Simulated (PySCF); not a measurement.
Screening by computed properties: pick the candidate that meets the target.

Each SMILES stands for a single optimised conformer of the isolated species, non-relativistic unless stated; the electronic structure was computed with PySCF and density fitting.

The conformers computed, where there is a choice (atom-mapped SMILES and torsion angles):
- `[F:1][C@@H:2]1[CH2:3][CH2:4][C@H:5]1[N:6]1[CH2:7][CH2:8]1`: C4–C5–N6–C7 -169°
- `[H]/[N:10]=[C:9]1\[C@H:3]([SiH2:2][CH3:1])[CH2:4][C@@:5]1([F:6])[CH2:7][F:8]`: C1–Si2–C3–C4 53°, C4–C5–C7–F8 -45°
- `[CH2:1]=[N:2][SiH2:3][C@H:4]1[CH2:5][C@H:6]([CH:7]([F:8])[F:9])[CH2:10]1`: C1–N2–Si3–C4 121°, N2–Si3–C4–C5 62°, C5–C6–C7–F8 -176°
- `[CH:1]#[C:2][CH2:3][C@@:4]([F:5])([CH2:6][Cl:7])[SiH2:8][CH3:9]`: C2–C3–C4–F5 -58°, C3–C4–C6–Cl7 77°, C3–C4–Si8–C9 -171°
- `[CH3:1][C@@H:2]([Cl:3])[C@H:4]([C:5](=[O:6])[OH:7])[CH:8]([F:9])[F:10]`: C1–C2–C4–C5 -71°, C2–C4–C5–O6 -94°, C2–C4–C8–F9 -171°, H–O7–C5–C4 180°
- `[CH:1]#[C:2][SiH2:3][N:4]([CH3:5])[CH2:6][CH2:7][CH:8]([F:9])[F:10]`: C2–Si3–N4–C5 -101°, Si3–N4–C6–C7 104°, N4–C6–C7–C8 -176°, C6–C7–C8–F9 176°

The conformers of `C#CC[PH+]1CCPCC1`, `C=C(F)[C@@H]1C[C@H](F)CN1[SiH3]` and `CC1=C[SiH2][C@@H](F)[C@H](Cl)C1` aren't listed.

Question: Wanted: HOMO–LUMO gap below 6.9 eV (PBE0/pcSseg-1) and HOMO energy below -7.2 eV (PBE0/pcSseg-1), at GFN2-xTB geometries. Which candidate meets both?
A. `C=N[SiH2][C@H]1C[C@H](C(F)F)C1`
B. `CC1=C[SiH2][C@@H](F)[C@H](Cl)C1`
C. `C#CC[PH+]1CCPCC1`
D. `F[C@@H]1CC[C@H]1N1CC1`
E. `C#CC[C@@](F)(CCl)[SiH2]C`
F. `[H]/N=C1\[C@H]([SiH2]C)C[C@@]1(F)CF`
G. `C=C(F)[C@@H]1C[C@H](F)CN1[SiH3]`

Answer: F. Computed values:
| species | HOMO–LUMO gap | HOMO energy |
| --- | --- | --- |
| C=N[SiH2][C@H]1C[C@H](C(F)F)C1 | 6.18 eV | -7.07 eV |
| [H]/N=C1\[C@H]([SiH2]C)C[C@@]1(F)CF | 6.65 eV | -7.48 eV |
| C=C(F)[C@@H]1C[C@H](F)CN1[SiH3] | 6.82 eV | -6.69 eV |
| C#CC[PH+]1CCPCC1 | 6.98 eV | -10.97 eV |
| CC1=C[SiH2][C@@H](F)[C@H](Cl)C1 | 7.11 eV | -7.37 eV |
| F[C@@H]1CC[C@H]1N1CC1 | 8.16 eV | -6.87 eV |
| C#CC[C@@](F)(CCl)[SiH2]C | 8.39 eV | -7.95 eV |

Question: Wanted: dipole moment above 3 D (PBE0/pcSseg-1) and smallest rotational constant above 0.5 GHz (GFN2-xTB), at GFN2-xTB geometries. Which candidate meets both?
A. `[H]/N=C1\[C@H]([SiH2]C)C[C@@]1(F)CF`
B. `F[C@@H]1CC[C@H]1N1CC1`
C. `C(N([SiH2]C#C)C)CC(F)F`
D. `C[C@@H](Cl)[C@H](C(=O)O)C(F)F`

Answer: D. Computed values:
| species | dipole moment | smallest rotational constant |
| --- | --- | --- |
| F[C@@H]1CC[C@H]1N1CC1 | 1.47 D | 1.164 GHz |
| C(N([SiH2]C#C)C)CC(F)F | 1.85 D | 0.418 GHz |
| [H]/N=C1\[C@H]([SiH2]C)C[C@@]1(F)CF | 2.77 D | 0.676 GHz |
| C[C@@H](Cl)[C@H](C(=O)O)C(F)F | 3.39 D | 0.766 GHz |

Timing: 9 timed runs behind this (PBE0/pcSseg-1 NMR shielding; inputs of 17 to 22 atoms) needed 25 s to 3.5 min of wall time each (median 58 s), on one thread of Arm Neoverse V1 or Arm Neoverse V2 (where recorded). Some hosts were shared with other jobs, which can slow a run.
